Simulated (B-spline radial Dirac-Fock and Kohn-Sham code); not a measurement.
These are calculated numbers from an atomic code on a B-spline grid; the model is Dirac-Fock energy differences between relaxed states, corrected for Breit and QED terms. The model has no electron correlation.

**Question.** An atom or ion in its tabulated ground configuration has these computed binding energies (the last is its least bound level). Which is it?

```tsv
level	binding energy (eV)
1s	98632.2
2s	20362.5
2p3/2	17082.0
3d3/2	5652.6
3d5/2	5524.7
4s	3377.4
4p	3111.2
```

**Answer.** At⁵²⁺: Z = 85 with 33 electrons, [Ar] 3d10 4s2 4p3. The hydrogen-like estimate √(E/Ry) = 85.1 for the K level lies 0.1 above Z (screening lowers it, relativity raises it); the outermost level, at 3111.2 eV, fixes the charge.

**Question.** An atom or ion in its tabulated ground configuration has these computed binding energies (the last is its least bound level). Which is it?

```tsv
level	binding energy (eV)
2s	13445.8
2p3/2	11235.4
3s	3199.4
3p3/2	2576.3
3d5/2	2061.2
4f5/2	81.64
6s	15.67
```

**Answer.** Ir⁺: Z = 77 with 76 electrons, [Xe] 4f14 5d7 6s1.
